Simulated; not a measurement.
Reaction (formal exchange of groups at a Zn–C bond): `F[CH]([SiH3])[ZnH]` + `B[SiH2]C` → `C[SiH2][BH][ZnH]` + `FC[SiH3]`

Computed with an electronic-structure code on PBE0-D4/def2-TZVP structures; ΔE is electronic, products minus reactants. CCSD(T)/CBS adds triple-zeta CCSD(T) − MP2 to the extrapolated MP2 energy (def2 sets, frozen cores). Functionals use def2-TZVPP. B3LYP here is the variant with VWN-RPA as its local correlation; programs differ in this. Scalar relativity is left out up to krypton. Each species was taken in one conformer, which may not be the lowest.

| level | ΔE (kJ/mol) | difference from CCSD(T)/CBS |
| --- | --- | --- |
| PBE-D4 | -13.1 | -2.9 |
| r2SCAN-D4 | -10.2 | 0.0 |
| ωB97X-V | -9.8 | 0.4 |
| ωB97M-V | -10.2 | 0.0 |
| PBE | -13.6 | -3.4 |
| PBE0 | -14.8 | -4.6 |
| B3LYP | -10.8 | -0.6 |
| MP2/def2-TZVPP | -7.1 | 3.1 |
| SCS-MP2/def2-TZVPP | -7.3 | 2.9 |
| CCSD(T)/def2-TZVPP | -11.2 | -1.0 |
| HF/def2-QZVPP | -12.3 | -2.1 |
| MP2/def2-QZVPP | -6.4 | 3.8 |
| SCS-MP2/def2-QZVPP | -6.9 | 3.3 |
| HF/CBS(def2) | -12.2 | -2.0 |
| MP2/CBS(def2) | -6.1 | 4.1 |
| CCSD/CBS(def2) | -10.9 | -0.7 |
| CCSD(T)/CBS | -10.2 | 0 |

Largest T1 diagnostic among the species: 0.015.

Wall times of runs on species here (8 to 11 atoms): PBE-D4/def2-TZVPP single point (4 runs), 1.9 to 3.2 s each; PBE0-D4/def2-TZVP vibrational analysis (3 runs), 55 s to 2.2 min each. They ran on 2 to 4 threads of Arm Neoverse V1 or Arm Neoverse V2 (where recorded). Some hosts were shared, and the program was a development build.
